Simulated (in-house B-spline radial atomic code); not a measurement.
Whole-atom quantities along the 42-electron series, configuration [Kr] 4d6. Breit and QED terms are first order and not part of the total energy; the density at the nucleus is averaged over the nuclear charge. Computed with a B-spline radial code for spherical atoms: Dirac-Hartree-Fock, average of the configuration, finite nuclei.

```csv
ion,Z,E/Z² (Eh),Σ<r²> (bohr²),n(0)/Z³ (bohr⁻³),Lamb diamagnetic shielding (ppm),repulsion over attraction,Breit energy (eV),self-energy (eV),vacuum polarisation (eV),Dirac less non-relativistic energy (Eh)
Ta31+,73,-2.8372,3.8989,3.1055,8708.34,0.10239,434.43,362.08,-64.304,-818.65
W32+,74,-2.8515,3.7402,3.228,8876.57,0.101,455.21,381.5,-68.73,-870.55
Re33+,75,-2.8657,3.5908,3.3595,9046.73,0.099633,476.7,401.78,-73.434,-925.1
Os34+,76,-2.8799,3.4499,3.489,9218.83,0.098287,498.92,422.96,-78.419,-982.38
Ir35+,77,-2.894,3.317,3.6381,9393.07,0.096963,521.9,445.07,-83.731,-1042.57
Pt36+,78,-2.908,3.1915,3.7869,9569.41,0.095661,545.64,468.16,-89.362,-1105.72
Au37+,79,-2.922,3.0727,3.9476,9748.01,0.09438,570.18,492.27,-95.349,-1172
Hg38+,80,-2.936,2.9602,4.1117,9928.9,0.093119,595.53,517.45,-101.7,-1241.49
Tl39+,81,-2.95,2.8536,4.2903,10112.3,0.091878,621.71,543.74,-108.46,-1314.38
Pb40+,82,?,?,?,?,?,?,?,?,?
Bi41+,83,-2.978,2.6563,4.6696,10486.6,0.089451,676.64,599.85,-123.25,-1470.8
Po42+,84,-2.9919,2.565,4.8676,10677.8,0.088265,705.45,629.77,-131.34,-1554.61
At43+,85,-3.006,2.478,5.1044,10872,0.087094,735.19,661,-139.98,-1642.52
Rn44+,86,?,?,?,?,?,?,?,?,?
Fr45+,87,-3.0341,2.3163,5.5242,11268.8,0.084806,797.48,727.58,-158.75,-1830.39
Ra46+,88,-3.0482,2.241,5.7765,11472.1,0.083684,830.13,763.11,-169.08,-1931.06
Ac47+,89,-3.0624,2.1691,6.0864,11679.3,0.082573,863.84,800.24,-180.18,-2036.65
Th48+,90,-3.0766,2.1004,6.3187,11889.1,0.081482,898.54,839,-191.75,-2146.52
Pa49+,91,?,?,?,?,?,?,?,?,?
U50+,92,-3.1054,1.9719,6.9193,12320.9,0.079335,971.3,921.88,-217.4,-2382.15
```

(1) Fill in the row of Pb40+.

(2) Fill in the row of Rn44+.

(3) Fill in the row of Pa49+.

(4) With what power of Z does the column «Breit energy (eV)» change over this range?

Answers

(1) E/Z² (Eh): -2.964; Σ<r²> (bohr²): 2.7524; n(0)/Z³ (bohr⁻³): 4.4739; Lamb diamagnetic shielding (ppm): 10298.1; repulsion over attraction: 0.090656; Breit energy (eV): 648.74; self-energy (eV): 571.19; vacuum polarisation (eV): -115.63; Dirac less non-relativistic energy (Eh): -1390.76.

(2) E/Z² (Eh): -3.02; Σ<r²> (bohr²): 2.3952; n(0)/Z³ (bohr⁻³): 5.2755; Lamb diamagnetic shielding (ppm): 11068.6; repulsion over attraction: 0.085944; Breit energy (eV): 765.83; self-energy (eV): 693.57; vacuum polarisation (eV): -149.01; Dirac less non-relativistic energy (Eh): -1734.13.

(3) E/Z² (Eh): -3.091; Σ<r²> (bohr²): 2.0348; n(0)/Z³ (bohr⁻³): 6.688; Lamb diamagnetic shielding (ppm): 12103.8; repulsion over attraction: 0.080397; Breit energy (eV): 934.42; self-energy (eV): 879.54; vacuum polarisation (eV): -204.39; Dirac less non-relativistic energy (Eh): -2262.2.

(4) A fit of the logarithm of its size against log Z from Z = 73 to 92 has slope 3.48.

Timing: 40 timed runs behind this took 0.04 to 1.8 s of wall time each (median 0.24 s), on one thread (processor not recorded).
